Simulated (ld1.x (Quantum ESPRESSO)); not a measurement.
Configuration tests for Zr (ultrasoft)

* Element: Zr
* Generator: ld1.x (Quantum ESPRESSO) 7.5
* Type: ultrasoft
* Functional: LDA (PZ)
* Relativity: scalar-relativistic
* Frozen core: [Ar] 3d10
* Valence charge: 12
* Reference configuration: 4s2 4p6 4d2 5s2 5p0
* Partial waves: 4s (bound): rcut 1.75, rcutus 1.90 bohr; 5s (bound): rcut 1.75, rcutus 1.90 bohr; 4p (bound): rcut 1.80, rcutus 2.00 bohr; 5p (bound, empty): rcut 1.80, rcutus 2.00 bohr; 4d (bound): rcut 1.95, rcutus 2.75 bohr; 4d channel at 1.5 Ry: rcut 1.95, rcutus 2.75 bohr
* Local potential: all-electron potential smoothed inside 1.75 bohr (lloc = -1)
* Core correction: none
* Augmentation charge: PSQ, inside the norm-conserving radii

Energies are relative to the spin-unpolarised reference configuration 4s2 4p6 4d2 5s2 5p0; without spin polarisation the order of configurations can differ from experiment. Spin-polarised rows fill each open shell by Hund’s rule, majority spin first.

Its overlap operator is not positive definite in a basis up to 400 Ry (lowest eigenvalue p -0.04, d -6.25), so the file is unfit for use: the generalised eigenproblem breaks down once the basis is large enough, and its test numbers describe a broken file.

| valence configuration | charge | ΔE all-electron (eV) | error AE − PS (meV) |
| --- | --- | --- | --- |
| 4s2 4p6 4d2 5s1 5p0 | +1 | 7.352 | -8.5 |
| 4s2 4p6 4d2 5s0 5p0 | +2 | 20.593 | -64 |
| 4s2 4p6 4d1 5s0 5p0 | +3 | 43.414 | -238 |
| 4s2 4p6 4d2 5s1.5 5p0 | +0.5 | 2.971 | -1.7 |
| 4s2 4p6 4d2 5s0 5p2 | 0 | 6.396 | -22 |
| 4s2 4p6 4d3 5s1 5p0 | 0 | 1.225 | -49 |
| 4s2 4p6 4d1 5s2 5p0 | +1 | 7.822 | -47 |
| 4s2 4p6 4d2 5s2 5p0 (spin-polarised) | 0 | -0.483 | +31 |
| 4s2 4p6 4d2 5s1 5p0 (spin-polarised) | +1 | 6.271 | +25 |

Levels in the configuration 4s2 4p6 4d1 5s0 5p0:

```
level  all-electron (eV)  pseudo (eV)
   4s            -81.638      -82.264
   4p            -59.290      -59.843
   4d            -28.378      -28.462
```

The ghost test of this file was not conclusive.

The run behind this took 2.7 s of wall time on one thread (processor not recorded).
